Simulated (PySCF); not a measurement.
**Inner-shell spinors of the heavy atoms in SMILES COC1=CC=C([Se]C)C=C1, C₈H₁₀OSe**

Mapped SMILES: `[CH3:1][O:2][c:3]1[cH:4][cH:5][c:6]([Se:7][CH3:8])[cH:9][cH:10]1`; H(Xn) means a hydrogen on atom n.

Method: core levels at PBE0/pcJ-1 (dyall-v2z on Se), gas phase, finite nuclei, structure from PBE0-D3(BJ)/def2-SVP; PySCF 2.14 with density-fitted X2C routines.

Spinor energies are not binding energies: they lack relaxation and carry the functional's self-interaction error, while the splittings of deep shells compare well with spectra.

Question: List the spinor energies −ε of Se7 between 25 eV and 9 keV with their spin–orbit splittings (two-component X2C with spin–orbit coupling (screened-nuclear two-electron part)).

Answer: 
| shell | −ε (eV) | splitting (eV) |
| --- | --- | --- |
| 2s | 1627.1 |  |
| 2p1/2 | 1457.9 | 41.62 |
| 2p3/2 | 1416.2 |  |
| 3s | 221.71 |  |
| 3p1/2 | 163.44 | 5.97 |
| 3p3/2 | 157.47 |  |
| 3d3/2 | 57.05 | 0.90 |
| 3d5/2 | 56.15 |  |

Question: What binding energies does ΔSCF with one localised hole give?

Answer: 
```
atom   line  binding energy (eV)  −ε less binding energy (eV)  partner line (eV)
 Se7  3d5/2                60.89                        -4.74        3d3/2 61.80
```

−ε falls short of the binding energy where the functional's self-interaction lifts the orbital by more than relaxation lowers the ion. The partner line adds the orbital splitting. Absolute values are off by a few eV, shifts between compounds are better.

Cost: the PySCF run behind this (20 atoms in its input) took 2.8 min on 2 threads of AMD EPYC 9R14, with a peak memory of 2.9 GiB. The host was shared with other jobs, which can slow a run.
